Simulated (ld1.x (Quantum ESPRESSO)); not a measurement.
**Cutoff test, hydrogen (H), TM**

hydrogen, norm-conserving Troullier–Martins (Kleinman–Bylander form), made with ld1.x (Quantum ESPRESSO) 7.5 (Wu–Cohen, fully relativistic). Core none, reference 1s0.5 (charge +0.5). Waves: 2p channel at 0.45 Ry: rc 1.10 bohr; 1s (bound): rc 1.30 bohr. Local part: the s channel. Core correction: none.

Open shells are filled in proportion to 2j + 1 (rel_dist='average').

The pseudo-atom Hamiltonian at the reference potential is diagonalised in spherical Bessel functions j_l(qr) that vanish at 20 bohr, with q² up to the cutoff. All-electron valence levels (Ry): 1s -0.9178.

Problem. How do the lowest levels (Ry) of each channel move with the cutoff, and are there ghosts?

Solution.

| cutoff (Ry) | p1/2 #1 | p1/2 #2 | p3/2 #1 | s #1 | d #1 | d #2 | f #1 | Σ f·Δε (mRy) |
| --- | --- | --- | --- | --- | --- | --- | --- | --- |
| 8 | -0.1172 | -0.0117 | -0.1172 | -0.8500 | -0.0091 | 0.0840 | 0.0428 | 33.9 |
| 10 | -0.1173 | -0.0118 | -0.1173 | -0.8693 | -0.0091 | 0.0840 | 0.0428 | 24.2 |
| 12 | -0.1174 | -0.0118 | -0.1174 | -0.8837 | -0.0091 | 0.0840 | 0.0428 | 17.1 |
| 15 | -0.1174 | -0.0118 | -0.1174 | -0.8943 | -0.0091 | 0.0840 | 0.0428 | 11.8 |
| 18 | -0.1175 | -0.0118 | -0.1175 | -0.9050 | -0.0091 | 0.0840 | 0.0428 | 6.4 |
| 21 | -0.1175 | -0.0118 | -0.1175 | -0.9097 | -0.0091 | 0.0840 | 0.0428 | 4.0 |
| 25 | -0.1175 | -0.0119 | -0.1175 | -0.9129 | -0.0091 | 0.0840 | 0.0428 | 2.5 |
| 30 | -0.1175 | -0.0119 | -0.1175 | -0.9157 | -0.0091 | 0.0840 | 0.0428 | 1.0 |
| 35 | -0.1175 | -0.0119 | -0.1175 | -0.9170 | -0.0091 | 0.0840 | 0.0428 | 0.4 |
| 40 | -0.1175 | -0.0119 | -0.1175 | -0.9175 | -0.0091 | 0.0840 | 0.0428 | 0.1 |
| 45 | -0.1175 | -0.0119 | -0.1175 | -0.9176 | -0.0091 | 0.0840 | 0.0428 | 0.1 |
| 400 | -0.1175 | -0.0119 | -0.1175 | -0.9178 | -0.0091 | 0.0840 | 0.0428 | 0.0 |

Result: no extra level below or beside the all-electron valence levels (p1/2, p3/2, s, d, f tested); 10 mRy is reached at 18 Ry and 1 mRy at 35 Ry.

The calculation behind this took 0.32 s of wall time on one thread (processor not recorded).
